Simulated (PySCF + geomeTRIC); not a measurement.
Species: [Cr(F)3] (charge 0, multiplicity 4).

Question: Give a relaxed geometry from TPSS-D3(BJ)/def2-SVP in PySCF + geomeTRIC.

Answer: This is not unique; one that fits is the end point of this relaxation (other conformers can exist).
Z-matrix (Å, degrees):
```
Cr
F 1 1.7170
F 1 1.7171 2 120.15
F 1 1.7172 2 119.94 3 176.57
```
